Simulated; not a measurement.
Lr III, configuration [Rn] 5f14 7s1.

Calculated with a radial shooting solver on a logarithmic mesh with Libxc functionals: Dirac Kohn-Sham, LDA (Slater exchange, Perdew-Wang correlation), spin-unpolarised, spherical densities, finite nucleus; Fermi nuclear charge, rms radius 5.95 fm (estimated from 0.836 A^(1/3) + 0.57 fm).

Energy parts (hartree):
| part | energy |
|---|---|
| total | -37707.6246 |
| kinetic | 49604.4644 |
| electron-nucleus | -100504.3351 |
| Hartree | 13767.9188 |
| exchange-correlation | -575.6727 |

Orbitals (lengths in bohr, moments of r in powers of bohr; r(max) is where P^2 peaks; r(90%) holds 90 % of the orbital's charge):
orbital	occ.	eigenvalue (hartree)	<1/r>	r(max)	r(90%)	<r^2>
1s1/2	2	-5628.496	152.4	0.006502	0.0215	0.0001873
2s1/2	2	-1100.106	39.68	0.04048	0.0753	0.002703
2p1/2	2	-1067.448	39.85	0.02772	0.0643	0.001801
2p3/2	4	-816.7125	26.01	0.03821	0.0801	0.002953
3s1/2	2	-287.7075	14.20	0.1152	0.183	0.01762
3p1/2	2	-272.2092	14.16	0.1056	0.175	0.01558
3p3/2	4	-212.7652	10.47	0.1262	0.204	0.02158
3d3/2	4	-188.3028	10.38	0.09605	0.181	0.01595
3d5/2	6	-177.1516	9.734	0.1013	0.189	0.01751
4s1/2	2	-78.28925	6.089	0.2552	0.381	0.07995
4p1/2	2	-70.95894	5.993	0.2498	0.380	0.07841
4p3/2	4	-54.60046	4.728	0.2884	0.436	0.1037
4d3/2	4	-43.03128	4.560	0.2747	0.436	0.1001
4d5/2	6	-40.18026	4.332	0.2851	0.451	0.1077
4f5/2	6	-24.92036	4.103	0.2362	0.440	0.09576
4f7/2	8	-24.11429	4.017	0.2407	0.447	0.09918
5s1/2	2	-18.78654	2.786	0.5154	0.755	0.3213
5p1/2	2	-15.68212	2.677	0.5238	0.781	0.3395
5p3/2	4	-11.30876	2.185	0.5998	0.899	0.4501
5d3/2	4	-6.76779	1.967	0.6306	0.996	0.5358
5d5/2	6	-6.12815	1.872	0.6541	1.04	0.5807
6s1/2	2	-3.19703	1.156	1.074	1.67	1.544
6p1/2	2	-2.24690	1.032	1.155	1.87	1.897
6p3/2	4	-1.56114	0.8200	1.378	2.28	2.793
5f5/2	6	-1.09060	1.369	0.7564	1.54	1.149
5f7/2	8	-0.99253	1.325	0.7730	1.61	1.237
7s1/2	1	-0.68298	0.4248	2.660	4.24	9.826
6d3/2	0	-0.60844	0.5429	1.873	3.55	6.289
6d5/2	0	-0.56885	0.5098	1.989	3.75	7.033
7p1/2	0	-0.49680	0.3575	3.129	5.03	13.71
7p3/2	0	-0.41275	0.3073	3.697	5.80	18.45

The highest occupied level is 7s1/2 at -18.585 eV. Summed over all electrons, <r^2> = 56.91 bohr^2, which gives a Langevin (diamagnetic) susceptibility term of -45.1 x 10^-6 cm^3/mol. For comparison, the ionisation energy in NIST's Atomic Spectra Database is 21.80 eV (theoretical). In exact Kohn-Sham theory the highest level is minus the ionisation energy, but local and semilocal functionals leave it too shallow, through self-interaction and a potential that decays too fast; potentials with the right tail come closer. The electron density at the nucleus is 1.567e+07 e/bohr^3. The density falls to 0.001 e/bohr^3 at r = 4.02 bohr.

Beside tabulated values, note that spin-unpolarised runs miss the spin-polarisation part of the exchange energy of open shells.

Time and hardware: the calculation behind this took 0.33 s of wall time on one thread (processor not recorded).
